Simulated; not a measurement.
Initial-state core-level shifts of neutral bohrium when its valence configuration changes from [Rn] 5f14 6d5 7s2. All-electron calculation, Dirac Kohn-Sham, BLYP, spin-unpolarised, spherical densities, finite nucleus; open shells fill j = l - 1/2 first; Fermi nuclear charge, rms radius 5.97 fm (estimated from 0.836 A^(1/3) + 0.57 fm). Program: a radial shooting solver on a logarithmic mesh with Libxc functionals. Shifts are changes of the shell-averaged eigenvalues in eV (positive: less bound); the change of the density at the nucleus, which sets a Mossbauer isomer shift, is in e/bohr^3, on a base of 2.245e+07.

valence                   2p      3p      4d      5p  density at nucleus
5f14 6d4 7s2 7p1      -2.396  -2.402  -2.402  -2.402                +244
5f14 6d6 7p1          -0.174  -0.177  -0.182  -0.178               -1519
5f14 6d5.5 7s1.5      +0.499  +0.500  +0.499  +0.501                -424
5f13 6d6 7s2          -7.365  -8.022  -7.837  -7.237                +617
5f14 6d3 7s2 7p2      -5.427  -5.406  -5.398  -5.391                +576
5f13.5 6d5 7s2 7p0.5  -4.885  -5.210  -5.123  -4.835                +428
5f14 6d6 7s1          +0.949  +0.952  +0.951  +0.955                -831
5f14 6d4.5 7s2 7p0.5  -1.177  -1.180  -1.181  -1.181                +116
5f14 6d5 7s1 7p1      -1.199  -1.204  -1.208  -1.207                -676

Run times: 10 timed runs behind this needed 0.25 to 0.35 s of wall time each (median 0.28 s), on one thread (processor not recorded).
